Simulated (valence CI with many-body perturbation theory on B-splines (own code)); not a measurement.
## Level structure of Th LXXXVI

Calculated by relativistic CI+MBPT: three valence electrons over a frozen Dirac-Fock core [He], a basis of 11 s, 11 p, 10 d, 8 f, 5 g, 2 h functions for each j, with the one-electron correlation potential Σ1, the two-electron term Σ2, the three-electron term Σ3, Breit, model QED; selected CI, second order for the rest, scaled by the run's own slope (own B-spline code, finite nucleus).

The last digits are not significant, and no measured levels were compared; by estimate large intervals hold to a few tenths of a per cent, small ones and those within an open d or f shell to about a per cent.

Levels 91 to 135 of 210, with energies above the lowest level, (2s^2 2p1/2) J=1/2. "Leading %" is the weight of the configuration and term that name the level; weights of strongly mixed levels are sums over their largest components and can fall short. In the jj column 3d3/2^4 stands for four electrons in 3d with j = 3/2.

| No. | Configuration | Term | J | E (eV) | Leading % | g | Second component | Leading jj |
| --- | --- | --- | --- | --- | --- | --- | --- | --- |
| 91 | 2s 2p 3d | 2D° | 5/2 | 22698 | 60 | 1.134 | 22 % 2s 2p 3d 2F° | 2s 2p3/2 3d5/2 (96 %) |
| 92 | 2s 2p 3d | 2P° | 3/2 | 22700 | 70 | 1.247 | 9 % 2s 2p 3d 4D° | 2s 2p3/2 3d5/2 (100 %) |
| 93 | 2p2 3d | 2D | 5/2 | 22707 | 38 | 1.096 | 30 % 2p2 3d 2F | 2p1/2 2p3/2 3d3/2 (100 %) |
| 94 | 2p2 3d | 2D | 3/2 | 22713 | 47 | 1.081 | 19 % 2p2 3d 2P | 2p1/2 2p3/2 3d3/2 (100 %) |
| 95 | 2p2 3d | 2P | 1/2 | 22727 | 40 | 1.514 | 30 % 2p2 3d 4P | 2p1/2 2p3/2 3d3/2 (100 %) |
| 96 | 2s2 4s | 2S | 1/2 | 22922 | 98 | 1.984 |  | 2s^2 4s (98 %) |
| 97 | 2p2 3d | 4D | 7/2 | 22933 | 47 | 1.283 | 38 % 2p2 3d 4F | 2p1/2 2p3/2 3d5/2 (100 %) |
| 98 | 2p2 3d | 2G | 9/2 | 22949 | 66 | 1.147 | 34 % 2p2 3d 4F | 2p1/2 2p3/2 3d5/2 (100 %) |
| 99 | 2p2 3d | 2P | 3/2 | 22955 | 43 | 1.300 | 23 % 2p2 3d 4P | 2p1/2 2p3/2 3d5/2 (100 %) |
| 100 | 2p2 3d | 2F | 5/2 | 22957 | 44 | 1.102 | 18 % 2p2 3d 4D | 2p1/2 2p3/2 3d5/2 (100 %) |
| 101 | 2s2 4p | 2P° | 1/2 | 22970 | 98 | 0.648 |  | 2s^2 4p1/2 (98 %) |
| 102 | 2p2 3d | 2D | 5/2 | 22976 | 52 | 1.258 | 33 % 2p2 3d 4P | 2p1/2 2p3/2 3d5/2 (100 %) |
| 103 | 2p2 3d | 2F | 7/2 | 22983 | 72 | 1.114 | 14 % 2p2 3d 4F | 2p1/2 2p3/2 3d5/2 (100 %) |
| 104 | 2p2 3d | 2D | 3/2 | 22997 | 58 | 0.944 | 28 % 2p2 3d 2P | 2p1/2 2p3/2 3d5/2 (100 %) |
| 105 | 2p2 3d | 2P | 1/2 | 23003 | 55 | 1.254 | 39 % 2p2 3d 2S | 2p1/2 2p3/2 3d5/2 (100 %) |
| 106 | 2s 2p 4s | 4P° | 1/2 | 23175 | 78 | 2.209 | 21 % 2s 2p 4s 2P° | 2s 2p1/2 4s (100 %) |
| 107 | 2s 2p 4s | 4P° | 3/2 | 23212 | 57 | 1.503 | 43 % 2s 2p 4s 2P° | 2s 2p1/2 4s (100 %) |
| 108 | 2s 2p 4p | 4D | 1/2 | 23218 | 66 | 0.384 | 21 % 2s 2p 4p 2P | 2s 2p1/2 4p1/2 (100 %) |
| 109 | 2s 2p 4s | 2P° | 1/2 | 23224 | 88 | 0.798 | 12 % 2s 2p 4s 4P° | 2s 2p1/2 4s (100 %) |
| 110 | 2s 2p 4p | 4D | 3/2 | 23254 | 38 | 1.059 | 35 % 2s 2p 4p 2D | 2s 2p1/2 4p1/2 (100 %) |
| 111 | 2s 2p 4p | 4P | 1/2 | 23271 | 41 | 1.734 | 30 % 2s 2p 4p 2S | 2s 2p1/2 4p1/2 (100 %) |
| 112 | 2s2 4p | 2P° | 3/2 | 23421 | 98 | 1.321 |  | 2s^2 4p3/2 (98 %) |
| 113 | 2s2 4d | 2D | 3/2 | 23449 | 98 | 0.786 |  | 2s^2 4d3/2 (98 %) |
| 114 | 2s2 4d | 2D | 5/2 | 23563 | 98 | 1.188 |  | 2s^2 4d5/2 (98 %) |
| 115 | 2s2 4f | 2F° | 5/2 | 23578 | 98 | 0.844 |  | 2s^2 4f5/2 (98 %) |
| 116 | 2p2 4s | 4P | 1/2 | 23613 | 43 | 1.967 | 31 % 2p2 4s 2S | 2p1/2^2 4s (96 %) |
| 117 | 2s2 4f | 2F° | 7/2 | 23632 | 98 | 1.131 |  | 2s^2 4f7/2 (98 %) |
| 118 | 2p2 4p | 2P° | 1/2 | 23653 | 47 | 0.645 | 36 % 2p2 4p 4D° | 2p1/2^2 4p1/2 (97 %) |
| 119 | 2s 2p 4p | 4P | 3/2 | 23673 | 30 | 1.360 | 27 % 2s 2p 4p 4D | 2s 2p1/2 4p3/2 (100 %) |
| 120 | 2s 2p 4d | 4F° | 3/2 | 23697 | 57 | 0.686 | 15 % 2s 2p 4d 2D° | 2s 2p1/2 4d3/2 (100 %) |
| 121 | 2s 2p 4p | 2D | 5/2 | 23712 | 43 | 1.298 | 40 % 2s 2p 4p 4D | 2s 2p1/2 4p3/2 (100 %) |
| 122 | 2s 2p 4p | 2D | 3/2 | 23713 | 39 | 1.264 | 26 % 2s 2p 4p 2P | 2s 2p1/2 4p3/2 (100 %) |
| 123 | 2s 2p 4p | 2P | 1/2 | 23717 | 44 | 1.374 | 20 % 2s 2p 4p 2S | 2s 2p1/2 4p3/2 (97 %) |
| 124 | 2s 2p 4d | 2F° | 5/2 | 23734 | 37 | 0.981 | 37 % 2s 2p 4d 4F° | 2s 2p1/2 4d3/2 (100 %) |
| 125 | 2s 2p 4d | 2D° | 3/2 | 23741 | 27 | 1.020 | 22 % 2s 2p 4d 2P° | 2s 2p1/2 4d3/2 (100 %) |
| 126 | 2s 2p 4d | 4D° | 1/2 | 23745 | 51 | 0.469 | 42 % 2s 2p 4d 2P° | 2s 2p1/2 4d3/2 (98 %) |
| 127 | 2s 2p 4d | 4D° | 5/2 | 23815 | 28 | 1.233 | 25 % 2s 2p 4d 4P° | 2s 2p1/2 4d5/2 (100 %) |
| 128 | 2s 2p 4f | 4G | 5/2 | 23827 | 44 | 0.839 | 19 % 2s 2p 4f 4F | 2s 2p1/2 4f5/2 (100 %) |
| 129 | 2s 2p 4d | 2F° | 7/2 | 23852 | 43 | 1.209 | 34 % 2s 2p 4d 4F° | 2s 2p1/2 4d5/2 (100 %) |
| 130 | 2s 2p 4d | 2F° | 5/2 | 23857 | 36 | 1.146 | 29 % 2s 2p 4d 2D° | 2s 2p1/2 4d5/2 (100 %) |
| 131 | 2s 2p 4d | 2P° | 3/2 | 23858 | 39 | 1.149 | 30 % 2s 2p 4d 2D° | 2s 2p1/2 4d5/2 (100 %) |
| 132 | 2s 2p 4f | 2G | 7/2 | 23865 | 40 | 0.965 | 34 % 2s 2p 4f 4G | 2s 2p1/2 4f5/2 (100 %) |
| 133 | 2s 2p 4f | 4G | 5/2 | 23867 | 30 | 0.898 | 30 % 2s 2p 4f 2F | 2s 2p1/2 4f5/2 (100 %) |
| 134 | 2s 2p 4f | 4F | 3/2 | 23867 | 46 | 0.676 | 43 % 2s 2p 4f 2D | 2s 2p1/2 4f5/2 (100 %) |
| 135 | 2s 2p 4f | 2G | 7/2 | 23880 | 25 | 1.137 | 25 % 2s 2p 4f 4D | 2s 2p1/2 4f7/2 (100 %) |

The run behind this took 94 s (wall time) on one thread of Arm Neoverse V1. The host was shared, so the time is rough.
